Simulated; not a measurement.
Someone proposes this structure and relaxes it. SrF2, start shape: bent 120.

```xyz
3

Sr     0.0000     0.0000    -0.8509
F      2.2106     0.0000     0.4254
F     -2.2106     0.0000     0.4254
```
Charge 0, spin multiplicity 1.

Question: What does the optimisation end at, by PBE/def2-TZVP with def2 ECPs, restricted?

Answer: After 7 energy evaluations the energy has fallen by 1.45 eV and the intended bonds are there, in a shape that is bent, 126°. The end point (C2v): minimum.

Final distances Sr1–F2 2.130 Å, Sr1–F3 2.130 Å; angles at Sr1 126°.

Bonds are judged by distance (1.2 times the sum of covalent radii, 1.32 for bridging hydrogen, 1.5 where pieces are held stiffly; atoms across a flat four-ring of two O, N, S or halogen bridges, and doubly bridged s-block atoms, are not joined).
